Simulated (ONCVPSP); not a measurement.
Building the ONCV potential for holmium (PBE, scalar-relativistic).

* Element: holmium
* Generator: ONCVPSP 4.0.1
* Type: optimised norm-conserving Vanderbilt (ONCV)
* Functional: PBE
* Relativity: scalar-relativistic
* Frozen core: [Xe]
* Valence charge: 13
* Reference configuration: 4f11 6s2
* Partial waves: 6s: rc 3.55 bohr, ncon 4, nbas 7, qcut 2.3 1/bohr, 2 projectors, debl 3.3 Ha; p scattering state at 0.05 Ha: rc 2.80 bohr, ncon 4, nbas 7, qcut 3.4 1/bohr, 3 projectors, debl 3 Ha; d scattering state at 0.29 Ha: rc 3.60 bohr, ncon 4, nbas 7, qcut 3 1/bohr, 1 projector; 4f: rc 0.70 bohr, ncon 4, nbas 9, qcut 14.9 1/bohr, local
* Local potential: the f channel
* Core correction: none

Task: Does this generation succeed?

Result: No. ONCVPSP 4.0.1 stopped with "ERROR pspot: first pseudo wave function has node, program will stop": the optimised pseudo-wave of the first projector has a node, so the radial equation cannot be inverted for a potential. It happened in the s channel.

Timing: the ONCVPSP run behind this lasted 0.72 s of wall time on one thread (processor not recorded).
